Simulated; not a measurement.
Born–Oppenheimer molecular dynamics of C4H13Al (18 atoms, charge 0, multiplicity 1). It starts at the highest image of a converged band. Of that band: Neighbouring images differ by up to 1.5 eV, so the band resolves the path poorly. A vibrational analysis at the climbing image gives one clearly imaginary mode, 1281i cm⁻¹: a first-order saddle point.

All numbers below come from RKS PBE0-D4/6-31G*.

```
ensemble                      : NVE (velocity Verlet)
time step                     : 0.5 fs
steps asked                   : 200
starting velocities drawn for : 300 K
seed                          : 7910
```

Frames 1 fs apart, positions in Å, forces in eV/Å.

Velocities at 85 fs (Å/ps):

```
Al -1.25 1.02 -2.38
C 0.16 8.93 -5.84
H 1.14 9.07 -25.86
H -3.81 -15.59 -1.91
C 3.86 6.19 8.51
H -5.59 3.78 -6.81
H 26.61 -8.27 9.92
H 6.73 7.43 30.73
C -5.56 0.85 4.04
H -10.36 18.11 25.97
H -5.70 2.48 -0.71
H 13.46 -2.82 -2.78
C 3.55 -4.81 -0.49
H -0.70 3.56 -6.55
H 10.96 -15.90 2.47
H 5.58 -5.39 14.06
H -12.63 -74.54 -19.96
H -16.20 -82.21 -28.72
```

```xyz
18
Properties=species:S:1:pos:R:3:forces:R:3 time_fs=85 energy_less_start_eV=-0.584 T=583
Al 0.141 -0.008 0.239 -1.12 0.25 -1.21
C -0.010 0.225 2.177 1.00 0.29 -0.21
H -1.025 -0.082 2.348 -0.78 -0.09 0.46
H 0.636 -0.383 2.788 0.26 -0.83 0.19
C 0.246 1.657 2.649 -0.98 0.50 0.00
H -0.078 1.780 3.721 0.22 0.18 -0.94
H 1.312 1.928 2.585 -0.23 -0.01 -0.05
H -0.344 2.345 1.986 0.49 -0.01 0.84
C 1.712 -0.202 -0.966 -0.24 -0.43 0.49
H 1.299 -0.652 -1.883 0.23 0.02 0.04
H 2.280 0.695 -1.258 -0.07 -0.21 0.23
H 2.382 -0.947 -0.482 0.00 0.42 -0.44
C -1.668 -0.179 -0.814 1.73 -0.44 0.63
H -2.609 0.081 -0.321 0.08 0.10 -0.15
H -1.547 0.264 -1.807 -0.28 0.34 0.04
H -1.660 -1.262 -1.024 -0.32 -0.06 0.09
H -1.032 -7.807 -1.005 0.10 -0.04 -0.11
H -1.511 -7.593 -0.484 -0.10 0.04 0.11
18
Properties=species:S:1:pos:R:3:forces:R:3 time_fs=86 energy_less_start_eV=-0.609 T=595
Al 0.139 -0.007 0.236 -1.07 0.29 -1.10
C -0.009 0.234 2.171 1.23 -0.02 0.10
H -1.028 -0.074 2.325 -0.78 -0.07 0.50
H 0.633 -0.403 2.787 -0.07 -0.44 -0.12
C 0.250 1.664 2.657 -0.18 0.16 -0.13
H -0.082 1.784 3.711 0.20 0.15 -0.45
H 1.337 1.920 2.595 -0.78 -0.05 0.00
H -0.335 2.352 2.020 0.32 0.26 0.43
C 1.707 -0.201 -0.962 0.30 -0.23 1.11
H 1.289 -0.635 -1.857 -0.02 -0.34 -0.64
H 2.274 0.697 -1.258 -0.11 -0.22 0.25
H 2.396 -0.947 -0.487 -0.21 0.56 -0.53
C -1.664 -0.184 -0.814 1.60 -0.42 0.84
H -2.609 0.085 -0.328 0.17 0.06 -0.18
H -1.537 0.249 -1.804 -0.26 0.39 -0.15
H -1.656 -1.268 -1.009 -0.33 -0.11 0.05
H -1.044 -7.882 -1.026 0.20 -0.09 -0.22
H -1.528 -7.675 -0.512 -0.20 0.09 0.22
18
Properties=species:S:1:pos:R:3:forces:R:3 time_fs=87 energy_less_start_eV=-0.610 T=596
Al 0.137 -0.005 0.234 -1.03 0.33 -0.98
C -0.007 0.243 2.165 1.11 -0.40 0.42
H -1.038 -0.066 2.306 -0.49 0.03 0.49
H 0.630 -0.426 2.785 -0.37 -0.01 -0.40
C 0.253 1.670 2.666 0.55 -0.31 -0.34
H -0.085 1.790 3.696 0.11 0.12 0.23
H 1.354 1.911 2.605 -1.09 -0.03 0.05
H -0.323 2.362 2.058 0.07 0.58 -0.09
C 1.701 -0.201 -0.957 0.66 -0.03 1.51
H 1.280 -0.620 -1.838 -0.23 -0.61 -1.16
H 2.267 0.696 -1.255 -0.11 -0.15 0.24
H 2.407 -0.942 -0.497 -0.31 0.56 -0.51
C -1.658 -0.189 -0.814 1.47 -0.37 0.93
H -2.608 0.090 -0.337 0.23 0.04 -0.17
H -1.530 0.239 -1.804 -0.23 0.38 -0.25
H -1.655 -1.275 -0.994 -0.33 -0.13 0.01
H -1.054 -7.958 -1.048 0.16 -0.07 -0.17
H -1.547 -7.756 -0.539 -0.16 0.07 0.17
18
Properties=species:S:1:pos:R:3:forces:R:3 time_fs=88 energy_less_start_eV=-0.610 T=596
Al 0.135 -0.004 0.230 -1.00 0.35 -0.85
C -0.005 0.252 2.159 0.70 -0.73 0.65
H -1.052 -0.057 2.292 -0.03 0.17 0.44
H 0.623 -0.449 2.778 -0.55 0.34 -0.57
C 0.257 1.677 2.674 1.02 -0.78 -0.56
H -0.087 1.798 3.683 0.00 0.08 0.91
H 1.361 1.902 2.615 -1.11 0.05 0.07
H -0.310 2.378 2.096 -0.16 0.85 -0.54
C 1.696 -0.200 -0.951 0.67 0.04 1.43
H 1.268 -0.611 -1.829 -0.26 -0.66 -1.25
H 2.259 0.694 -1.250 -0.08 -0.02 0.20
H 2.415 -0.932 -0.512 -0.28 0.40 -0.39
C -1.652 -0.195 -0.813 1.35 -0.31 0.86
H -2.604 0.095 -0.347 0.25 0.03 -0.13
H -1.525 0.232 -1.805 -0.21 0.30 -0.23
H -1.657 -1.283 -0.979 -0.32 -0.11 -0.03
H -1.063 -8.034 -1.073 0.00 0.00 0.00
H -1.567 -7.836 -0.563 0.00 0.00 0.00
18
Properties=species:S:1:pos:R:3:forces:R:3 time_fs=89 energy_less_start_eV=-0.633 T=607
Al 0.133 -0.003 0.227 -0.98 0.37 -0.71
C -0.002 0.260 2.154 0.16 -0.90 0.74
H -1.067 -0.047 2.282 0.41 0.30 0.37
H 0.610 -0.470 2.767 -0.58 0.56 -0.60
C 0.262 1.682 2.682 0.97 -1.03 -0.70
H -0.088 1.806 3.679 -0.05 0.01 1.30
H 1.358 1.893 2.626 -0.82 0.16 0.09
H -0.299 2.402 2.128 -0.23 0.88 -0.79
C 1.692 -0.200 -0.943 0.34 -0.03 0.83
H 1.254 -0.608 -1.833 -0.07 -0.48 -0.88
H 2.250 0.692 -1.243 -0.05 0.15 0.14
H 2.421 -0.919 -0.530 -0.11 0.12 -0.20
C -1.644 -0.201 -0.811 1.24 -0.24 0.65
H -2.598 0.100 -0.359 0.23 0.03 -0.04
H -1.522 0.228 -1.808 -0.18 0.16 -0.11
H -1.663 -1.292 -0.964 -0.29 -0.04 -0.08
H -1.072 -8.110 -1.097 -0.16 0.06 0.16
H -1.587 -7.917 -0.588 0.16 -0.06 -0.16
18
Properties=species:S:1:pos:R:3:forces:R:3 time_fs=90 energy_less_start_eV=-0.671 T=625
Al 0.130 -0.001 0.223 -0.96 0.37 -0.57
C 0.001 0.267 2.150 -0.39 -0.87 0.67
H -1.078 -0.034 2.275 0.71 0.37 0.31
H 0.593 -0.485 2.749 -0.46 0.62 -0.49
C 0.267 1.687 2.689 0.33 -0.96 -0.61
H -0.090 1.813 3.687 0.02 -0.10 1.21
H 1.347 1.887 2.638 -0.26 0.29 0.09
H -0.290 2.434 2.153 -0.09 0.59 -0.77
C 1.688 -0.199 -0.935 -0.16 -0.13 -0.03
H 1.239 -0.610 -1.844 0.24 -0.18 -0.26
H 2.241 0.691 -1.235 -0.02 0.30 0.07
H 2.426 -0.904 -0.550 0.13 -0.22 0.01
C -1.635 -0.206 -0.808 1.13 -0.18 0.37
H -2.590 0.105 -0.371 0.17 0.05 0.06
H -1.521 0.225 -1.812 -0.14 -0.01 0.06
H -1.671 -1.301 -0.950 -0.24 0.05 -0.12
H -1.082 -8.186 -1.119 -0.22 0.08 0.21
H -1.606 -7.998 -0.614 0.22 -0.08 -0.21
18
Properties=species:S:1:pos:R:3:forces:R:3 time_fs=91 energy_less_start_eV=-0.690 T=635
Al 0.126 0.000 0.218 -0.92 0.36 -0.43
C 0.004 0.274 2.146 -0.85 -0.61 0.48
H -1.083 -0.018 2.272 0.80 0.39 0.25
H 0.571 -0.494 2.727 -0.20 0.51 -0.25
C 0.273 1.691 2.695 -0.68 -0.64 -0.31
H -0.092 1.820 3.706 0.19 -0.21 0.72
H 1.334 1.882 2.650 0.44 0.42 0.08
H -0.282 2.471 2.171 0.16 0.09 -0.56
C 1.684 -0.199 -0.927 -0.57 -0.21 -0.83
H 1.226 -0.613 -1.858 0.52 0.11 0.33
H 2.231 0.693 -1.226 -0.03 0.39 0.02
H 2.432 -0.891 -0.571 0.34 -0.50 0.19
C -1.625 -0.213 -0.806 0.97 -0.13 0.09
H -2.580 0.112 -0.383 0.11 0.07 0.16
H -1.521 0.223 -1.816 -0.09 -0.16 0.21
H -1.681 -1.310 -0.937 -0.18 0.14 -0.16
H -1.094 -8.261 -1.140 -0.14 0.05 0.14
H -1.623 -8.080 -0.641 0.14 -0.05 -0.14
18
Properties=species:S:1:pos:R:3:forces:R:3 time_fs=92 energy_less_start_eV=-0.676 T=628
Al 0.123 0.002 0.214 -0.87 0.35 -0.28
C 0.006 0.280 2.143 -1.17 -0.16 0.19
H -1.079 0.002 2.271 0.67 0.34 0.21
H 0.546 -0.499 2.703 0.13 0.26 0.07
C 0.278 1.694 2.702 -1.59 -0.24 0.09
H -0.092 1.825 3.732 0.38 -0.32 0.07
H 1.325 1.882 2.664 1.02 0.50 0.07
H -0.272 2.509 2.184 0.41 -0.46 -0.30
C 1.679 -0.199 -0.919 -0.68 -0.27 -1.39
H 1.219 -0.616 -1.869 0.68 0.31 0.73
H 2.221 0.699 -1.216 -0.08 0.38 0.00
H 2.441 -0.883 -0.589 0.40 -0.60 0.29
C -1.615 -0.219 -0.803 0.76 -0.09 -0.12
H -2.569 0.118 -0.393 0.06 0.08 0.26
H -1.522 0.218 -1.818 -0.02 -0.27 0.29
H -1.693 -1.318 -0.926 -0.12 0.20 -0.18
H -1.107 -8.335 -1.160 0.03 -0.01 -0.03
H -1.638 -8.162 -0.671 -0.03 0.01 0.03
18
Properties=species:S:1:pos:R:3:forces:R:3 time_fs=93 energy_less_start_eV=-0.652 T=616
Al 0.119 0.004 0.210 -0.79 0.33 -0.12
C 0.007 0.286 2.139 -1.28 0.38 -0.12
H -1.070 0.025 2.272 0.34 0.24 0.19
H 0.524 -0.501 2.679 0.48 -0.05 0.39
C 0.282 1.698 2.708 -1.91 0.13 0.43
H -0.088 1.827 3.759 0.50 -0.38 -0.49
H 1.325 1.886 2.678 1.18 0.48 0.07
H -0.258 2.543 2.193 0.54 -0.89 -0.08
C 1.674 -0.199 -0.913 -0.42 -0.35 -1.64
H 1.218 -0.615 -1.873 0.72 0.39 0.88
H 2.211 0.708 -1.207 -0.15 0.28 0.02
H 2.453 -0.880 -0.605 0.26 -0.49 0.30
C -1.604 -0.225 -0.800 0.48 -0.06 -0.23
H -2.558 0.126 -0.401 0.06 0.09 0.33
H -1.523 0.212 -1.817 0.05 -0.33 0.27
H -1.707 -1.324 -0.916 -0.06 0.23 -0.20
H -1.120 -8.410 -1.180 0.19 -0.06 -0.17
H -1.653 -8.244 -0.700 -0.19 0.06 0.17
18
Properties=species:S:1:pos:R:3:forces:R:3 time_fs=94 energy_less_start_eV=-0.648 T=614
Al 0.115 0.006 0.205 -0.69 0.30 0.05
C 0.007 0.293 2.136 -1.13 0.86 -0.36
H -1.057 0.051 2.274 -0.14 0.10 0.19
H 0.506 -0.503 2.659 0.72 -0.28 0.62
C 0.284 1.701 2.715 -1.50 0.39 0.64
H -0.080 1.826 3.781 0.53 -0.39 -0.84
H 1.337 1.895 2.692 0.83 0.36 0.08
H -0.239 2.569 2.202 0.54 -1.12 0.04
C 1.669 -0.199 -0.908 0.11 -0.41 -1.59
H 1.223 -0.611 -1.869 0.62 0.37 0.76
H 2.198 0.720 -1.198 -0.22 0.12 0.06
H 2.468 -0.882 -0.618 -0.04 -0.22 0.25
C -1.593 -0.232 -0.798 0.14 -0.03 -0.23
H -2.546 0.134 -0.405 0.10 0.07 0.37
H -1.523 0.202 -1.813 0.12 -0.32 0.15
H -1.721 -1.327 -0.908 0.00 0.21 -0.20
H -1.132 -8.485 -1.201 0.22 -0.06 -0.19
H -1.671 -8.326 -0.727 -0.22 0.06 0.19
18
Properties=species:S:1:pos:R:3:forces:R:3 time_fs=95 energy_less_start_eV=-0.662 T=621
Al 0.110 0.008 0.201 -0.57 0.26 0.22
C 0.007 0.300 2.132 -0.77 1.09 -0.42
H -1.046 0.077 2.279 -0.62 -0.04 0.20
H 0.494 -0.508 2.645 0.77 -0.28 0.67
C 0.285 1.705 2.722 -0.57 0.48 0.72
H -0.066 1.820 3.795 0.45 -0.37 -0.93
H 1.356 1.908 2.708 0.19 0.16 0.07
H -0.215 2.584 2.212 0.39 -1.13 0.05
C 1.663 -0.200 -0.904 0.76 -0.40 -1.29
H 1.235 -0.604 -1.857 0.40 0.23 0.39
H 2.184 0.733 -1.188 -0.26 -0.03 0.11
H 2.483 -0.887 -0.628 -0.36 0.08 0.20
C -1.581 -0.238 -0.795 -0.22 0.00 -0.17
H -2.533 0.143 -0.406 0.17 0.05 0.38
H -1.523 0.189 -1.809 0.18 -0.26 -0.03
H -1.734 -1.329 -0.902 0.05 0.15 -0.18
H -1.141 -8.561 -1.224 0.09 -0.03 -0.08
H -1.690 -8.407 -0.752 -0.09 0.03 0.08
18
Properties=species:S:1:pos:R:3:forces:R:3 time_fs=96 energy_less_start_eV=-0.673 T=626
Al 0.106 0.011 0.197 -0.42 0.21 0.38
C 0.005 0.308 2.128 -0.38 1.03 -0.30
H -1.040 0.104 2.285 -0.92 -0.16 0.21
H 0.490 -0.516 2.637 0.64 -0.04 0.53
C 0.286 1.709 2.730 0.53 0.35 0.65
H -0.049 1.812 3.801 0.28 -0.30 -0.76
H 1.377 1.921 2.724 -0.45 -0.06 0.04
H -0.188 2.588 2.221 0.14 -0.90 -0.04
C 1.658 -0.200 -0.901 1.35 -0.28 -0.78
H 1.250 -0.594 -1.842 0.10 0.01 -0.17
H 2.168 0.746 -1.177 -0.27 -0.15 0.15
H 2.494 -0.890 -0.637 -0.59 0.33 0.19
C -1.569 -0.245 -0.793 -0.57 0.04 -0.08
H -2.518 0.152 -0.403 0.23 0.02 0.36
H -1.520 0.174 -1.804 0.23 -0.17 -0.22
H -1.748 -1.329 -0.898 0.09 0.06 -0.15
H -1.150 -8.637 -1.248 -0.10 0.03 0.09
H -1.711 -8.488 -0.777 0.10 -0.03 -0.09
```

Of the whole run (100 fs, mean temperature of the second half 606 K): The conserved energy stayed within 0.2 meV per atom of its start (net change 0.12 meV per atom), so the integration is sound. The kinetic energy rose, since the run started high on the potential surface and went downhill. It ends in pieces (C4H11Al + H2), so much of that is their flight and rotation, not heat. A run of 0.1 ps of so small a system gives no equilibrium averages. The orbitals stay closed-shell, which can raise the energy where a bond breaks towards radicals; this wasn't checked here.

The run took 9.1 min on 2 threads of Arm Neoverse V2 (shared host), peak memory 0.25 GiB.
